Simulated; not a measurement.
The numbers below are computed, except where a source is named.
Species: Hs14+. Configuration: [Hg] 5f13 6p1 (not the ground configuration).

Level of theory: scalar-relativistic Kohn-Sham, r2SCAN, spin-polarised, spherical densities, finite nucleus; open shells are filled with parallel spins first (spin-orbit coupling, left out, can overturn this in heavy ions); meta-GGA in the generalised Kohn-Sham scheme; Fermi nuclear charge, rms radius 5.97 fm (estimated from 0.836 A^(1/3) + 0.57 fm) (a radial shooting solver on a logarithmic mesh with Libxc functionals).

Energy parts (hartree):
part                        energy
total                  -42471.3270
kinetic                 54567.7352
electron-nucleus      -110856.4378
Hartree                 14444.0878
exchange-correlation     -626.7122

Orbitals (lengths in bohr, moments of r in powers of bohr; <r^-3> diverges for s and p1/2):
| orbital | occ. | eigenvalue (hartree) | <r^-3> |
|---|---|---|---|
| 1s up | 1 | -6414.748 | - |
| 1s down | 1 | -6414.742 | - |
| 2s up | 1 | -1291.616 | - |
| 2s down | 1 | -1291.614 | - |
| 2p up | 3 | -997.1600 | 97520 |
| 2p down | 3 | -997.1565 | 97520 |
| 3s up | 1 | -349.7983 | - |
| 3s down | 1 | -349.7836 | - |
| 3p up | 3 | -270.5903 | 25300 |
| 3p down | 3 | -270.5739 | 25300 |
| 3d up | 5 | -218.5336 | 2337 |
| 3d down | 5 | -218.5201 | 2337 |
| 4s up | 1 | -104.4892 | - |
| 4s down | 1 | -104.4789 | - |
| 4p up | 3 | -78.75322 | 7237 |
| 4p down | 3 | -78.74606 | 7235 |
| 4d up | 5 | -58.82740 | 627.8 |
| 4d down | 5 | -58.81836 | 627.7 |
| 4f up | 7 | -39.79733 | 146.6 |
| 4f down | 7 | -39.78220 | 146.6 |
| 5s up | 1 | -32.64030 | - |
| 5s down | 1 | -32.59724 | - |
| 5p up | 3 | -24.21276 | 1986 |
| 5p down | 3 | -24.16352 | 1988 |
| 5d up | 5 | -17.03628 | 152.5 |
| 5d down | 5 | -16.98107 | 152.8 |
| 5f up | 7 | -10.31045 | 26.24 |
| 5f down | 6 | -10.24433 | 26.39 |
| 6s up | 1 | -12.28539 | - |
| 6s down | 1 | -12.18368 | - |
| 6p up | 1 | -9.70774 | 507.6 |
| 6p down | 0 | -9.60017 | 507.0 |

The highest occupied level is 6p up at -264.16 eV. The spin density at the nucleus is -127.70 e/bohr^3 (1s -14.75, 2s 7.10, 3s -14.98, 4s 39.77, 5s -47.89, 6s -96.94). The electron density at the nucleus is 2.82e+07 e/bohr^3 (large components only).

Timing: the run behind this needed 0.38 s on one thread (processor not recorded).
